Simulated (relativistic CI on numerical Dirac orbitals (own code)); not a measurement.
# At36+: computed level list

Method of calculation: Dirac-Coulomb-Breit CI, KLI orbitals optimised for each configuration, model QED (radiative potential, 1s self-energy scaled to tabulated hydrogen-like ionisation energies), unscaled Slater integrals (own radial code, finite nucleus).

CI space (outside the closed core [Ar] 3d10): 4s2 4p6 4d10 4f3, 4s2 4p6 4d9 4f4, 4s2 4p6 4d10 4f2 5s, 4s2 4p5 4d10 4f4, 4s2 4p6 4d10 4f2 5p, 4s2 4p6 4d10 4f 5s2, 4s2 4p6 4d10 4f 5s 5p, 4s2 4p6 4d10 4f2 5d, 4s 4p6 4d10 4f4, 4s2 4p4 4d10 4f5, 4s2 4p6 4d9 4f3 5s, 4s2 4p6 4d10 4f 5p2, 4s2 4p6 4d10 4f 5s 5d, 4s2 4p6 4d9 4f2 5s2, 4s2 4p6 4d10 4f2 5f, 4s2 4p6 4d10 4f 5p 5d, 4s2 4p6 4d9 4f3 5p, 4s2 4p6 4d10 4f2 5g, 4s2 4p6 4d10 4f2 6s, 4s2 4p6 4d10 4f 5d2, 4p6 4d10 4f5, 4s2 4p6 4d10 4f2 6p, 4s2 4p5 4d10 4f2 5s2, 4s2 4p5 4d10 4f3 5s, 4s2 4p6 4d10 4f2 6d, 4s2 4p6 4d10 4f2 6g, 4s2 4p6 4d10 4f2 7s, 4s 4p6 4d10 4f2 5s2, 4p6 4d10 4f4 5s. Levels of other configurations are missing.

The lowest level is 4s2 4p6 4d10 4f3 4I°_9/2, with 71 % of that term; Hund's rules for 4s2 4p6 4d10 4f3 give 4I° with J = 9/2, in agreement.

```
No.     Configuration  Term     J  E (cm⁻¹)    %  Next component (%)  Landé g
  1  4s2 4p6 4d10 4f3   4I°   9/2       0.0   71              25 2H°    0.785
  2  4s2 4p6 4d10 4f3   4F°   3/2   51772.5   45              36 2D°    0.730
  3  4s2 4p6 4d10 4f3   4I°  11/2   58652.2   91               9 2H°    0.972
  4  4s2 4p6 4d10 4f3   4G°   5/2   80582.3   48              23 2F°    0.788
  5  4s2 4p6 4d10 4f3   2G°   9/2   88993.0   35              24 2H°    1.003
  6  4s2 4p6 4d10 4f3   4I°  13/2   95662.8   67              28 2K°    1.052
  7  4s2 4p6 4d10 4f3   4F°   5/2  106312.3   60              25 4G°    0.931
  8  4s2 4p6 4d10 4f3   4S°   3/2  107846.0   46              27 2P°    1.394
  9  4s2 4p6 4d10 4f3   2G°   7/2  108491.5   52              33 4F°    1.015
 10  4s2 4p6 4d10 4f3   2K°  15/2  121236.1   42              40 4I°    1.091
 11  4s2 4p6 4d10 4f3   4G°   7/2  128216.3   67              23 4F°    1.055
 12  4s2 4p6 4d10 4f3   2H°  11/2  146433.4   45              28 2I°    1.080
 13  4s2 4p6 4d10 4f3   4D°   1/2  148568.8   53              47 2P°    0.305
 14  4s2 4p6 4d10 4f3   2K°  13/2  148801.1   63              32 4I°    0.992
 15  4s2 4p6 4d10 4f3   4D°   3/2  149398.2   41              31 2D°    1.093
 16  4s2 4p6 4d10 4f3   4F°   9/2  151411.4   43              24 2H°    1.151
 17  4s2 4p6 4d10 4f3   4D°   5/2  152159.2   40              36 2D°    1.148
 18  4s2 4p6 4d10 4f3   4G°   9/2  170966.6   51              33 2H°    1.078
 19  4s2 4p6 4d10 4f3   2L°  15/2  173598.9   53              44 4I°    1.055
 20  4s2 4p6 4d10 4f3   2G°   7/2  174018.6   45              41 4F°    1.045
 21  4s2 4p6 4d10 4f3   2H°  11/2  179571.1   75              18 2I°    1.051
 22  4s2 4p6 4d10 4f3   2D°   3/2  186294.4   36              26 4S°    1.208
 23  4s2 4p6 4d10 4f3   2D°   5/2  198515.2   74              15 4F°    1.183
 24  4s2 4p6 4d10 4f3   2H°   9/2  207622.7   59              17 4F°    1.032
 25  4s2 4p6 4d10 4f3   4G°  11/2  208960.0   51              34 2I°    1.122
 26  4s2 4p6 4d10 4f3   2P°   1/2  213336.7   53              47 4D°    0.348
 27  4s2 4p6 4d10 4f3   4D°   7/2  215677.0   83              11 2F°    1.363
 28  4s2 4p6 4d10 4f3   2I°  13/2  219691.0   91               9 2K°    1.059
 29  4s2 4p6 4d10 4f3   2L°  17/2  225499.8  100                        1.054
 30  4s2 4p6 4d10 4f3   2D°   3/2  226568.9   47              33 4D°    1.014
```

Energies count from the lowest computed level; ° marks odd parity.

The mean weight of the leading LS term, summed over parents, in these 30 levels is 57 %, and that of the leading jj configuration (from the same eigenvectors) 84 %, so jj coupling describes them better and the LS labels are nominal.

At this charge energies of transitions that change n are usually good to better than 1 %, and those within a shell (Δn = 0) to a few per cent. Terms inside the open d or f shell come out 10 to 20 % too wide with unscaled integrals.

LS names give the leading component of a level, which can be under half, so a name can repeat, a term be missing and a line seem to break the LS rules.

The calculation behind this needed 24 s of wall time on one thread (processor not recorded).
